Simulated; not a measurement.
A nudged elastic band was laid between two geometries of C2H7AlFO (12 atoms, charge 0, multiplicity 2).

Method: UKS PBE0-D4/def2-SVP.

| Item | Value |
| --- | --- |
| movable images | 9 |
| climbing image | yes |
| spring | 5.0 eV/Å² |
| optimiser | quadratic models (default) |
| start path | through a guess of the saddle point |
| force threshold | 0.05 eV/Å |
| iteration limit | 60 |
| end points | relaxed |

Image 0:

```xyz
12
Properties=species:S:1:pos:R:3
Al -0.275 0.294 0.429
H -0.310 1.875 0.354
C 1.700 0.111 -0.830
H 1.518 -0.964 -0.961
H 1.386 0.741 -1.671
C 2.804 0.559 0.051
H 3.775 0.406 -0.464
H 2.732 1.631 0.286
H 2.832 -0.013 0.989
O -1.375 -0.590 -0.530
H -1.612 -1.509 -0.395
F 0.354 -0.440 1.802
```

Image 10:

```xyz
12
Properties=species:S:1:pos:R:3
Al -0.219 0.313 -0.390
H 0.175 0.978 2.072
C 1.672 -0.013 -0.877
H 1.810 -1.107 -0.796
H 1.779 0.224 -1.951
C 2.720 0.734 -0.057
H 3.751 0.494 -0.369
H 2.607 1.828 -0.146
H 2.648 0.486 1.015
O -1.304 -0.995 -0.662
H -2.256 -0.924 -0.582
F 0.143 0.084 1.805
```

(1) What changes between the two ends?

(2) Give the energies along the band, and the barrier.

(3) What is the geometry of the highest image?

(4) What are the harmonic wavenumbers there?

The band took 28 iterations and about 30 core-minutes.

Results:

(1) Bonds broken: Al1–H2, Al1–F12. Bonds formed: H2–F12. C2H7AlFO becomes C2H6AlO + FH.

(2) It converged. The highest image is number 6 of 0 to 10, 35.8 kcal/mol above the first end and 4.3 kcal/mol above the last; the last end lies 31.6 kcal/mol above the first. A vibrational analysis at the climbing image gives one clearly imaginary mode, 727i cm⁻¹: a first-order saddle point.

```json
{"image": "0", "path coordinate (Å)": "0.00", "energy (kcal/mol)": "0.0", "Al1–H2 (Å)": "1.58", "Al1–F12 (Å)": "1.68", "H2–F12 (Å)": "2.81"}
{"image": "1", "path coordinate (Å)": "0.53", "energy (kcal/mol)": "0.1", "Al1–H2 (Å)": "1.58", "Al1–F12 (Å)": "1.68", "H2–F12 (Å)": "2.81"}
{"image": "2", "path coordinate (Å)": "1.06", "energy (kcal/mol)": "1.0", "Al1–H2 (Å)": "1.58", "Al1–F12 (Å)": "1.68", "H2–F12 (Å)": "2.78"}
{"image": "3", "path coordinate (Å)": "1.59", "energy (kcal/mol)": "7.8", "Al1–H2 (Å)": "1.62", "Al1–F12 (Å)": "1.67", "H2–F12 (Å)": "2.52"}
{"image": "4", "path coordinate (Å)": "2.13", "energy (kcal/mol)": "17.3", "Al1–H2 (Å)": "2.00", "Al1–F12 (Å)": "1.68", "H2–F12 (Å)": "2.19"}
{"image": "5", "path coordinate (Å)": "2.66", "energy (kcal/mol)": "22.5", "Al1–H2 (Å)": "1.96", "Al1–F12 (Å)": "1.73", "H2–F12 (Å)": "1.67"}
{"image": "6", "path coordinate (Å)": "3.19", "energy (kcal/mol)": "35.8", "Al1–H2 (Å)": "1.90", "Al1–F12 (Å)": "1.94", "H2–F12 (Å)": "1.10"}
{"image": "7", "path coordinate (Å)": "3.49", "energy (kcal/mol)": "33.3", "Al1–H2 (Å)": "2.15", "Al1–F12 (Å)": "2.11", "H2–F12 (Å)": "0.97"}
{"image": "8", "path coordinate (Å)": "3.79", "energy (kcal/mol)": "31.9", "Al1–H2 (Å)": "2.40", "Al1–F12 (Å)": "2.19", "H2–F12 (Å)": "0.94"}
{"image": "9", "path coordinate (Å)": "4.10", "energy (kcal/mol)": "31.6", "Al1–H2 (Å)": "2.53", "Al1–F12 (Å)": "2.22", "H2–F12 (Å)": "0.93"}
{"image": "10", "path coordinate (Å)": "4.40", "energy (kcal/mol)": "31.6", "Al1–H2 (Å)": "2.58", "Al1–F12 (Å)": "2.24", "H2–F12 (Å)": "0.93"}
```

(3) 
```xyz
12
Properties=species:S:1:pos:R:3
Al -0.075 0.117 -0.064
H -0.270 0.951 1.638
C 1.704 0.053 -0.870
H 1.904 -1.015 -1.078
H 1.643 0.536 -1.862
C 2.824 0.666 -0.033
H 3.811 0.555 -0.512
H 2.667 1.745 0.133
H 2.893 0.200 0.963
O -1.356 -0.810 -0.703
H -2.268 -0.818 -0.412
F 0.051 -0.080 1.861
```

(4) 727i, 34, 91, 169, 179, 258, 266, 300, 457, 522, 538, 609, 664, 872, 923, 953, 1053, 1208, 1237, 1392, 1422, 1471, 1478, 1549, 3040, 3043, 3097, 3126, 3135, 3996 cm⁻¹.

Run time: 7.9 min on 4 threads of Arm Neoverse V2, on a shared host, peak memory 0.33 GiB.
